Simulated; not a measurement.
The actinium ion Ac2+, configuration [Xe] 4f14 5d10 6s1 6p6 7s1 7p1 (not the ground configuration).

All-electron calculation, scalar-relativistic Kohn-Sham, PBE, spin-unpolarised, spherical densities, finite nucleus; Fermi nuclear charge, rms radius 5.6697 fm. Program: a radial shooting solver on a logarithmic mesh with Libxc functionals.

Energy parts (Ry):
| part | energy |
|---|---|
| total | -51378.2882 |
| kinetic | 59575.5653 |
| electron-nucleus | -129197.1589 |
| Hartree | 19131.0237 |
| exchange-correlation | -887.7182 |

Orbitals (lengths in bohr, moments of r in powers of bohr; r(max) is where P^2 peaks):
orbital  occ.  eigenvalue (Ry)    r(max)      <r^2>      <r>   <1/r>
1s          2        -7865.215  0.008618  0.0002873  0.01433   115.7
2s          2        -1453.485   0.05080   0.004311  0.06021   27.25
2p          6        -1221.601   0.04303   0.003791  0.05562   23.16
3s          2        -363.6913    0.1435    0.02761   0.1553   10.07
3p          6        -298.7112    0.1455    0.02926   0.1588   8.909
3d         10        -239.2543    0.1188    0.02431   0.1442   8.297
4s          2        -91.57507    0.3204     0.1287   0.3378   4.380
4p          6        -70.30833    0.3409     0.1491   0.3625   3.884
4d         10        -47.86491    0.3445     0.1639   0.3773   3.507
4f         14        -23.72031    0.3020     0.1687   0.3787   3.154
5s          2        -20.88604    0.6741     0.5696   0.7140   1.943
5p          6        -14.46299    0.7484     0.7248   0.8038   1.681
5d         10         -7.46239    0.8557      1.040   0.9566   1.377
6s          1         -4.43473     1.450      2.742    1.569  0.8354
6p          6         -2.84966     1.713      3.976    1.886  0.6831
7s          1         -1.24244     3.272      13.74    3.519  0.3607
7p          1         -0.87635     4.040      20.76    4.328  0.2908

The highest occupied level is 7p at -11.923 eV. The density falls to 0.001 e/bohr^3 at r = 5.15 bohr. The electron density at the nucleus is 5.309e+06 e/bohr^3 (large components only). Summed over all electrons, <r^2> = 82.64 bohr^2, which gives a Langevin (diamagnetic) susceptibility term of -65.5 x 10^-6 cm^3/mol.

Time and hardware: the run behind this took 0.22 s of wall time on one thread (processor not recorded).
